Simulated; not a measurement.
A nudged elastic band was laid between two geometries of C2H7FOSi (12 atoms, charge 0, multiplicity 1).

Level of theory: RKS PBE-D4/def2-SVP.

```yaml
movable_images: 5
climbing_image: yes
spring: 5.0 eV/Å²
optimiser: quadratic models (default)
start_path: through a guess of the saddle point
force_threshold: 0.05 eV/Å
iteration_limit: 60
end_points: relaxed
```

Image 0:

```xyz
12
Properties=species:S:1:pos:R:3
C -1.148 -0.543 1.276
O -0.199 0.494 1.179
C 0.882 0.197 0.308
Si 0.520 0.451 -1.544
F 0.300 2.052 -1.837
H -1.626 -0.786 0.296
H -0.697 -1.485 1.677
H -1.939 -0.207 1.974
H 1.281 -0.839 0.474
H 1.715 0.886 0.573
H -0.722 -0.260 -2.003
H 1.710 -0.015 -2.338
```

Image 6:

```xyz
12
Properties=species:S:1:pos:R:3
C -1.053 -0.677 1.536
O -0.295 0.301 0.768
C 0.708 -0.263 -0.210
Si 0.688 0.520 -1.828
F 1.296 2.064 -2.018
H -1.537 -1.318 0.781
H -0.364 -1.280 2.160
H -1.791 -0.125 2.154
H 1.586 -0.602 0.368
H 0.053 1.009 1.359
H -0.737 0.664 -2.303
H 1.523 -0.347 -2.732
```

(1) Which bonds break or form, and what moves?

(2) What energy profile does the band end with?

(3) What is the geometry of the highest image?

Results:

(1) Bonds broken: C3–H10. Bonds formed: O2–H10.

(2) The run converged. The highest image is number 4 of 0 to 6, 3.31 eV above the first end and 0.24 eV above the last; the last end lies 3.07 eV above the first. Beside the main top the profile has a ripple of under 15 meV (maxima at images 1, 4), which may be a very shallow well or noise. Neighbouring images differ by up to 2.8 eV, so the band resolves the path poorly. A vibrational analysis at the climbing image gives one clearly imaginary mode, 769i cm⁻¹: a first-order saddle point. The orbitals stay closed-shell, which can raise the energy where a bond breaks towards radicals; this wasn't checked here.

```json
{"image": "0", "path coordinate (Å)": "0.00", "energy (eV)": "0.00", "C3–H10 (Å)": "1.11", "O2–H10 (Å)": "2.05"}
{"image": "1", "path coordinate (Å)": "0.99", "energy (eV)": "0.04", "C3–H10 (Å)": "1.11", "O2–H10 (Å)": "2.07"}
{"image": "2", "path coordinate (Å)": "1.99", "energy (eV)": "0.03", "C3–H10 (Å)": "1.12", "O2–H10 (Å)": "2.11"}
{"image": "3", "path coordinate (Å)": "2.97", "energy (eV)": "0.47", "C3–H10 (Å)": "1.11", "O2–H10 (Å)": "1.87"}
{"image": "4", "path coordinate (Å)": "3.96", "energy (eV)": "3.31", "C3–H10 (Å)": "1.64", "O2–H10 (Å)": "1.02"}
{"image": "5", "path coordinate (Å)": "4.64", "energy (eV)": "3.15", "C3–H10 (Å)": "2.04", "O2–H10 (Å)": "0.98"}
{"image": "6", "path coordinate (Å)": "5.32", "energy (eV)": "3.07", "C3–H10 (Å)": "2.12", "O2–H10 (Å)": "0.98"}
```

(3) 
```xyz
12
Properties=species:S:1:pos:R:3:forces:R:3
C -1.043 -0.589 1.554 0.00 0.00 0.00
O -0.421 0.465 0.799 0.01 0.00 -0.01
C 0.941 -0.005 -0.073 0.00 0.00 0.00
Si 0.712 0.542 -1.810 0.00 0.01 0.00
F 0.939 2.169 -1.949 0.00 -0.01 0.00
H -1.534 -1.264 0.827 0.00 0.00 0.00
H -0.287 -1.153 2.139 0.00 0.00 0.00
H -1.798 -0.137 2.227 0.00 0.00 0.00
H 1.015 -1.094 0.120 0.00 0.00 0.00
H 0.422 0.847 1.233 0.00 0.00 0.00
H -0.652 0.324 -2.427 0.00 0.00 0.00
H 1.783 -0.159 -2.606 0.00 0.00 0.00
```

The run took 78 s on 2 threads of Intel(R) Xeon(R) Platinum 8488C (Sapphire Rapids), with other jobs on the host, peak memory 0.16 GiB.
